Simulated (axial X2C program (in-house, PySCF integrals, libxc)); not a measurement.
## Curves of IDsI from open-shell CI on d8 s0

Computed with an in-house all-electron X2C program for linear molecules (integrals from PySCF): two-component X2C with atomic mean-field Coulomb and Gaunt terms, basis I dyall-v3z, Ds dyall-v3z (cores contracted in-house). Orbitals come from Hartree–Fock averaged over the configuration Ds d8 s0; CI then distributes these electrons over the d, s shells of Ds.

Scan along the symmetric stretch (R is each bond); masses I 126.904 u, Ds 281 u (mass number), I 126.904 u. Energies in cm⁻¹ from the lowest point; levels are followed by energy order within each Ω. Lowest level at 2.612 Å: 100% d8.

| R (Å) | (1)Ω=4 | (1)Ω=0 | (1)Ω=1 | (1)Ω=2 | (2)Ω=1 |
| --- | --- | --- | --- | --- | --- |
| 2.429 | 4374 | 5952 | 7425 | 10693 | 9844 |
| 2.521 | 813 | 2653 | 3912 | 6835 | 6583 |
| 2.612 | 0 | 1929 | 3079 | 5656 | 5895 |
| 2.716 | 1305 | 3234 | 4325 | 6543 | 7232 |
| 2.821 | 4196 | 6085 | 7142 | 9047 | 10103 |
| 2.939 | 8563 | 10402 | 11416 | 13029 | 14431 |
| 3.082 | 14619 | 16405 | 17342 | 18671 | 20453 |

Problem. Fit the curves (1)Ω=4, (1)Ω=0, (1)Ω=1, (1)Ω=2, (2)Ω=1 near their minima.

Solution. From the open-shell CI curves, Te from the lowest:

```
 level  Te (cm⁻¹)  Re (Å)  ωe (cm⁻¹)
(1)Ω=4          0   2.601      175.6
(1)Ω=0       1924   2.599      172.2
(1)Ω=1       3083   2.603      173.6
(1)Ω=2       5665   2.619      169.3
(2)Ω=1       5884   2.597      172.4
```

Without dynamic correlation distances can be off by several hundredths of an Å (long for ionic bonds, short for multiple bonds) and the wavenumbers are rough.

The 5 lowest curves are shown; the next is (1)Ω=3, from 5960 cm⁻¹.

There is no dynamic correlation: spin–orbit spacings and, for f shells, spacings inside one term are the most reliable numbers, splittings between terms come out too wide, and energies between configurations are not reliable, so the lowest level need not be the ground state of the molecule. For d shells the ligand-field splittings (σ, π, δ) and their order can be off by a thousand cm⁻¹ or more. At most 4 roots were kept for each Ω > 0 (twice that for Ω = 0) within 3.2 eV of the lowest, so higher up levels can be missing between those listed; levels with Ω > 0 are doubly degenerate and listed once, Ω = 0 levels singly. Some active spinors are only partly of the character that their shell is named for, so the shell names and counts are nominal. States that fill the shells left empty in the average are placed too high. The molecule was held linear; bending was not examined.

Run times: 9 timed runs behind this (inputs of 3 atoms) took 18 s to 6.5 min of wall time each (median 33 s), on one thread of Arm Neoverse N1. The hosts were shared with other jobs, which can slow a run.
